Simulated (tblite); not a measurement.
A geometry optimisation, step by step.

Compound: C4H9BSi2.
Atom-mapped SMILES: `[BH2:1][Si@@H:2]([C:3]#[CH:4])[C:5](=[CH2:6])[SiH3:7]` (hydrogens: H8, H9 on B1; H10 on Si2; H11 on C4; H12, H13 on C6; H14, H15, H16 on Si7)

Computed with GFN2-xTB (tblite), gas phase: L-BFGS steps from a force-field or distance-geometry start until the largest atomic force falls under 0.01 eV/Å. 7 of its 126 geometries are shown.

Step 0: E = -481.0049 eV, largest atomic force 1.672 eV/Å
```
atom  x, y, z in Å  |  force x, y, z in eV/Å
B1      1.072    2.026    0.750   -0.156   1.663   0.081
Si2     0.808    0.403   -0.235    0.183   0.609   0.054
C3      2.179   -0.773    0.089    0.598  -0.662  -0.040
C4      3.070   -1.562    0.277    0.437  -0.496   0.134
C5     -0.810   -0.425    0.188    0.702  -0.776  -0.058
C6     -0.782   -1.753    0.238   -0.449  -0.133   0.198
Si7    -2.343    0.560    0.472   -0.967   0.207   0.305
H8      0.279    2.472    1.524    0.531  -0.361  -0.174
H9      1.839    2.840    0.322   -0.190  -0.454   0.377
H10     0.730    0.675   -1.668    0.078  -0.034  -0.496
H11     3.848   -2.285    0.461   -0.587   0.621  -0.135
H12     0.114   -2.342    0.071   -0.263   0.095   0.020
H13    -1.694   -2.273    0.482    0.028  -0.441   0.012
H14    -3.371   -0.289    1.117    0.183   0.173  -0.038
H15    -2.098    1.772    1.267   -0.027  -0.141  -0.008
H16    -2.847    0.964   -0.832   -0.103   0.132  -0.232
```

Step 21: E = -481.2426 eV, largest atomic force 0.089 eV/Å
```
atom  x, y, z in Å  |  force x, y, z in eV/Å
B1      1.079    2.156    0.710   -0.001   0.002  -0.008
Si2     0.808    0.477   -0.260    0.001  -0.066  -0.060
C3      2.186   -0.740    0.057   -0.007   0.005  -0.002
C4      3.055   -1.544    0.269    0.011  -0.015   0.014
C5     -0.801   -0.459    0.180    0.053  -0.050   0.001
C6     -0.818   -1.787    0.270   -0.013  -0.005   0.017
Si7    -2.389    0.525    0.443    0.002  -0.004   0.001
H8      0.401    2.475    1.608    0.045   0.000   0.013
H9      1.926    2.898    0.397    0.004  -0.003   0.008
H10     0.791    0.597   -1.744   -0.013   0.021   0.045
H11     3.815   -2.251    0.451   -0.017   0.035  -0.008
H12     0.065   -2.394    0.119   -0.006   0.060   0.003
H13    -1.718   -2.338    0.504    0.010  -0.005   0.009
H14    -3.407   -0.290    1.104   -0.028  -0.036   0.008
H15    -2.113    1.703    1.269   -0.008   0.030   0.033
H16    -2.886    0.982   -0.855   -0.034   0.031  -0.074
```

Step 42: E = -481.2535 eV, largest atomic force 0.083 eV/Å
```
atom  x, y, z in Å  |  force x, y, z in eV/Å
B1      1.151    2.121    0.722   -0.009   0.003  -0.005
Si2     0.773    0.486   -0.289    0.051  -0.056   0.035
C3      2.155   -0.733    0.019    0.014   0.008  -0.005
C4      3.046   -1.504    0.263   -0.012   0.012  -0.006
C5     -0.828   -0.448    0.175   -0.013   0.002  -0.010
C6     -0.812   -1.770    0.322   -0.008   0.005  -0.005
Si7    -2.440    0.510    0.399   -0.006   0.017   0.000
H8      0.594    2.405    1.710   -0.003  -0.014   0.009
H9      1.985    2.855    0.358    0.000   0.018   0.000
H10     0.733    0.630   -1.766   -0.013   0.003  -0.014
H11     3.824   -2.186    0.465   -0.031   0.024  -0.015
H12     0.092   -2.350    0.199   -0.013  -0.006   0.012
H13    -1.698   -2.338    0.571    0.008  -0.004   0.013
H14    -3.467   -0.349    0.994    0.008   0.006  -0.009
H15    -2.204    1.664    1.276    0.002  -0.005   0.009
H16    -2.915    1.015   -0.895    0.026  -0.013  -0.010
```

Step 62: E = -481.2615 eV, largest atomic force 0.054 eV/Å
```
atom  x, y, z in Å  |  force x, y, z in eV/Å
B1      1.139    2.091    0.751   -0.030   0.001   0.002
Si2     0.763    0.477   -0.298    0.026  -0.015   0.045
C3      2.163   -0.726   -0.030    0.006  -0.011  -0.024
C4      3.061   -1.493    0.201    0.002   0.016  -0.023
C5     -0.821   -0.461    0.207   -0.025   0.012  -0.026
C6     -0.814   -1.774    0.416   -0.003   0.017   0.031
Si7    -2.425    0.525    0.348    0.011   0.015  -0.024
H8      0.688    2.264    1.816    0.018  -0.011  -0.013
H9      1.859    2.919    0.343   -0.013  -0.001   0.000
H10     0.651    0.645   -1.769    0.036  -0.011   0.008
H11     3.850   -2.166    0.383   -0.011  -0.002   0.000
H12     0.079   -2.373    0.323    0.036   0.029   0.010
H13    -1.703   -2.319    0.701   -0.030  -0.019  -0.007
H14    -3.504   -0.332    0.844   -0.004   0.032  -0.023
H15    -2.234    1.660    1.262    0.002  -0.022   0.005
H16    -2.759    1.069   -0.976   -0.022  -0.029   0.039
```

Step 83: E = -481.2786 eV, largest atomic force 0.063 eV/Å
```
atom  x, y, z in Å  |  force x, y, z in eV/Å
B1      1.065    2.029    0.824   -0.013   0.016   0.059
Si2     0.782    0.435   -0.274   -0.018   0.013  -0.059
C3      2.190   -0.770   -0.089   -0.038   0.022  -0.015
C4      3.117   -1.526    0.033    0.044  -0.009  -0.010
C5     -0.826   -0.468    0.227    0.003  -0.004   0.036
C6     -0.811   -1.738    0.619   -0.008   0.008   0.003
Si7    -2.407    0.559    0.220   -0.024   0.002   0.012
H8      0.918    2.006    1.986    0.031  -0.003  -0.029
H9      1.386    3.051    0.354   -0.014   0.009  -0.007
H10     0.666    0.616   -1.745    0.024  -0.002   0.030
H11     3.933   -2.184    0.126   -0.001  -0.033   0.021
H12     0.104   -2.312    0.659   -0.030  -0.020  -0.011
H13    -1.707   -2.266    0.917    0.023   0.005  -0.003
H14    -3.598   -0.232    0.536    0.036  -0.028   0.000
H15    -2.251    1.620    1.225   -0.006   0.021   0.006
H16    -2.569    1.190   -1.093   -0.010   0.004  -0.032
```

Step 104: E = -481.2992 eV, largest atomic force 0.044 eV/Å
```
atom  x, y, z in Å  |  force x, y, z in eV/Å
B1      1.080    2.011    0.878   -0.004  -0.005   0.037
Si2     0.817    0.454   -0.275   -0.004  -0.007   0.019
C3      2.180   -0.809   -0.137    0.020   0.037  -0.008
C4      3.099   -1.577   -0.033   -0.012  -0.008   0.007
C5     -0.804   -0.415    0.256    0.002  -0.023  -0.007
C6     -0.793   -1.665    0.707    0.004  -0.001   0.000
Si7    -2.410    0.566    0.146    0.000  -0.007   0.015
H8      1.469    1.897    1.977    0.003   0.001  -0.044
H9      0.819    3.096    0.526   -0.008  -0.024  -0.015
H10     0.674    0.641   -1.740    0.025   0.027  -0.005
H11     3.894   -2.263    0.054   -0.017  -0.005  -0.001
H12     0.117   -2.242    0.788    0.005   0.002   0.010
H13    -1.696   -2.176    1.013    0.002  -0.013  -0.003
H14    -3.556   -0.311    0.393   -0.010   0.021   0.026
H15    -2.361    1.637    1.155   -0.013  -0.010  -0.019
H16    -2.536    1.166   -1.184    0.007   0.015  -0.011
```

Step 125: E = -481.3057 eV, largest atomic force 0.009 eV/Å
```
atom  x, y, z in Å  |  force x, y, z in eV/Å
B1      1.068    2.033    0.889   -0.001  -0.005   0.004
Si2     0.828    0.477   -0.265   -0.005  -0.006  -0.005
C3      2.178   -0.799   -0.129   -0.001   0.005  -0.001
C4      3.050   -1.619   -0.013    0.005   0.001  -0.003
C5     -0.791   -0.416    0.243    0.000   0.001   0.000
C6     -0.768   -1.671    0.680    0.000   0.000  -0.001
Si7    -2.403    0.559    0.144    0.000   0.002   0.002
H8      1.662    1.972    1.895    0.001   0.004   0.003
H9      0.592    3.067    0.618    0.000  -0.003  -0.002
H10     0.719    0.701   -1.728   -0.004  -0.003   0.007
H11     3.813   -2.339    0.080    0.000  -0.003   0.001
H12     0.149   -2.237    0.758   -0.002   0.002   0.003
H13    -1.665   -2.198    0.976    0.003   0.005  -0.006
H14    -3.547   -0.296    0.468    0.002  -0.002   0.002
H15    -2.331    1.665    1.110    0.002   0.002  -0.003
H16    -2.562    1.111   -1.204    0.001   0.000  -0.001
```

Q: Summarise the path.

A: The energy falls by 0.3008 eV from step 0 to step 125; nine tenths of that is first reached at step 77. It rises by more than 0.2 meV at step 67. The largest force goes from 1.672 to 0.009 eV/Å. Among the bonds Si2–C5 changes most, from 1.866 to 1.917 Å; the atoms move by 0.620 Å rms after alignment.

Q: Follow the three bonds and two angles with the largest change from start to end.

A: 
| step | E above end (eV) | largest force (eV/Å) | Si2–C5 (Å) | C5–Si7 (Å) | B1–Si2 (Å) | B1–Si2–H10 (°) | C3–Si2–H10 (°) |
| --- | --- | --- | --- | --- | --- | --- | --- |
| 0 | 0.3008 | 1.672 | 1.866 | 1.844 | 1.917 | 110.7 | 109.5 |
| 5 | 0.1066 | 0.552 | 1.914 | 1.894 | 1.935 | 111.8 | 107.3 |
| 11 | 0.0730 | 0.130 | 1.911 | 1.889 | 1.962 | 112.2 | 104.5 |
| 16 | 0.0671 | 0.077 | 1.912 | 1.892 | 1.962 | 114.1 | 103.8 |
| 22 | 0.0623 | 0.089 | 1.911 | 1.886 | 1.956 | 115.3 | 103.4 |
| 27 | 0.0598 | 0.105 | 1.912 | 1.890 | 1.964 | 115.3 | 103.8 |
| 33 | 0.0551 | 0.098 | 1.910 | 1.886 | 1.955 | 116.0 | 104.0 |
| 38 | 0.0531 | 0.050 | 1.911 | 1.889 | 1.960 | 115.6 | 104.3 |
| 43 | 0.0519 | 0.073 | 1.911 | 1.889 | 1.959 | 116.0 | 104.4 |
| 49 | 0.0503 | 0.037 | 1.912 | 1.889 | 1.958 | 115.8 | 104.7 |
| 54 | 0.0487 | 0.054 | 1.910 | 1.887 | 1.960 | 116.6 | 105.1 |
| 60 | 0.0457 | 0.128 | 1.910 | 1.887 | 1.959 | 116.6 | 106.0 |
| 65 | 0.0414 | 0.077 | 1.908 | 1.887 | 1.961 | 117.4 | 105.3 |
| 71 | 0.0359 | 0.111 | 1.909 | 1.884 | 1.959 | 117.7 | 104.6 |
| 76 | 0.0304 | 0.070 | 1.911 | 1.887 | 1.957 | 117.8 | 103.6 |
| 82 | 0.0277 | 0.070 | 1.911 | 1.886 | 1.957 | 117.8 | 103.6 |
| 87 | 0.0232 | 0.102 | 1.912 | 1.887 | 1.959 | 118.4 | 103.2 |
| 92 | 0.0166 | 0.069 | 1.913 | 1.887 | 1.954 | 118.4 | 102.3 |
| 98 | 0.0138 | 0.149 | 1.916 | 1.888 | 1.954 | 118.5 | 102.6 |
| 103 | 0.0070 | 0.055 | 1.915 | 1.886 | 1.955 | 119.5 | 103.2 |
| 109 | 0.0030 | 0.093 | 1.914 | 1.886 | 1.952 | 119.6 | 102.6 |
| 114 | 0.0013 | 0.028 | 1.916 | 1.887 | 1.951 | 119.3 | 103.0 |
| 120 | 0.0005 | 0.021 | 1.916 | 1.887 | 1.952 | 118.5 | 103.5 |
| 125 | 0.0000 | 0.009 | 1.917 | 1.887 | 1.952 | 118.1 | 103.2 |

The cost below is that of the whole relaxation. The run took 0.96 s wall on an Arm Neoverse V1 with one thread (shared host).
